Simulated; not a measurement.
The numbers below are computed, except where a source is named.
Species: Pr8+. Configuration: [Ar] 3d10 4s2 4p5 4d10 5s2 5p4 (not the ground configuration).

Code: a radial shooting solver on a logarithmic mesh with Libxc functionals. Model: scalar-relativistic Kohn-Sham, r2SCAN, spin-polarised, spherical densities, finite nucleus; open shells are filled with parallel spins first (spin-orbit coupling, left out, can overturn this in heavy ions); meta-GGA in the generalised Kohn-Sham scheme; Fermi nuclear charge, rms radius 4.8919 fm.

Energy parts (hartree):
| part | energy |
|---|---|
| total | -9213.7768 |
| kinetic | 9787.2233 |
| electron-nucleus | -22091.9750 |
| Hartree | 3301.7143 |
| exchange-correlation | -210.7395 |

Orbitals (lengths in bohr, moments of r in powers of bohr; r(90%) holds 90 % of the orbital's charge):
[
 {"orbital": "1s up", "occ.": "1", "eigenvalue (hartree)": "-1544.511", "<r^4>": "1.648e-06", "<1/r>": "64.68", "<r>": "0.02410", "r(90%)": "0.0435"},
 {"orbital": "1s down", "occ.": "1", "eigenvalue (hartree)": "-1544.472", "<r^4>": "1.648e-06", "<1/r>": "64.68", "<r>": "0.02410", "r(90%)": "0.0435"},
 {"orbital": "2s up", "occ.": "1", "eigenvalue (hartree)": "-253.7320", "<r^4>": "0.0002701", "<1/r>": "14.94", "<r>": "0.1030", "r(90%)": "0.159"},
 {"orbital": "2s down", "occ.": "1", "eigenvalue (hartree)": "-253.7236", "<r^4>": "0.0002701", "<1/r>": "14.94", "<r>": "0.1030", "r(90%)": "0.159"},
 {"orbital": "2p up", "occ.": "3", "eigenvalue (hartree)": "-227.4853", "<r^4>": "0.0001986", "<1/r>": "14.11", "<r>": "0.09056", "r(90%)": "0.147"},
 {"orbital": "2p down", "occ.": "3", "eigenvalue (hartree)": "-227.4588", "<r^4>": "0.0001986", "<1/r>": "14.10", "<r>": "0.09057", "r(90%)": "0.147"},
 {"orbital": "3s up", "occ.": "1", "eigenvalue (hartree)": "-59.29718", "<r^4>": "0.01078", "<1/r>": "5.450", "<r>": "0.2717", "r(90%)": "0.399"},
 {"orbital": "3s down", "occ.": "1", "eigenvalue (hartree)": "-59.28022", "<r^4>": "0.01077", "<1/r>": "5.448", "<r>": "0.2718", "r(90%)": "0.399"},
 {"orbital": "3p up", "occ.": "3", "eigenvalue (hartree)": "-50.93759", "<r^4>": "0.01128", "<1/r>": "5.149", "<r>": "0.2700", "r(90%)": "0.404"},
 {"orbital": "3p down", "occ.": "3", "eigenvalue (hartree)": "-50.91339", "<r^4>": "0.01127", "<1/r>": "5.147", "<r>": "0.2700", "r(90%)": "0.404"},
 {"orbital": "3d up", "occ.": "5", "eigenvalue (hartree)": "-39.20697", "<r^4>": "0.009318", "<1/r>": "4.875", "<r>": "0.2474", "r(90%)": "0.386"},
 {"orbital": "3d down", "occ.": "5", "eigenvalue (hartree)": "-39.17992", "<r^4>": "0.009302", "<1/r>": "4.875", "<r>": "0.2473", "r(90%)": "0.386"},
 {"orbital": "4s up", "occ.": "1", "eigenvalue (hartree)": "-15.98107", "<r^4>": "0.2572", "<1/r>": "2.304", "<r>": "0.6128", "r(90%)": "0.876"},
 {"orbital": "4s down", "occ.": "1", "eigenvalue (hartree)": "-15.88291", "<r^4>": "0.2580", "<1/r>": "2.300", "<r>": "0.6135", "r(90%)": "0.877"},
 {"orbital": "4p up", "occ.": "3", "eigenvalue (hartree)": "-13.17683", "<r^4>": "0.3272", "<1/r>": "2.138", "<r>": "0.6446", "r(90%)": "0.932"},
 {"orbital": "4p down", "occ.": "2", "eigenvalue (hartree)": "-13.08303", "<r^4>": "0.3277", "<1/r>": "2.134", "<r>": "0.6453", "r(90%)": "0.933"},
 {"orbital": "4d up", "occ.": "5", "eigenvalue (hartree)": "-9.13898", "<r^4>": "0.4882", "<1/r>": "1.900", "<r>": "0.6951", "r(90%)": "1.03"},
 {"orbital": "4d down", "occ.": "5", "eigenvalue (hartree)": "-9.05073", "<r^4>": "0.4862", "<1/r>": "1.899", "<r>": "0.6951", "r(90%)": "1.03"},
 {"orbital": "5s up", "occ.": "1", "eigenvalue (hartree)": "-5.48925", "<r^4>": "5.105", "<1/r>": "1.019", "<r>": "1.315", "r(90%)": "1.85"},
 {"orbital": "5s down", "occ.": "1", "eigenvalue (hartree)": "-5.35751", "<r^4>": "5.162", "<1/r>": "1.020", "<r>": "1.317", "r(90%)": "1.85"},
 {"orbital": "5p up", "occ.": "3", "eigenvalue (hartree)": "-4.61615", "<r^4>": "7.134", "<1/r>": "0.9307", "<r>": "1.426", "r(90%)": "2.01"},
 {"orbital": "5p down", "occ.": "1", "eigenvalue (hartree)": "-4.48792", "<r^4>": "7.285", "<1/r>": "0.9280", "<r>": "1.431", "r(90%)": "2.02"}
]

The highest occupied level is 5p down at -122.12 eV. Spin moment in Bohr magnetons: 3.

The calculation behind this took 0.23 s of wall time on one thread (processor not recorded).
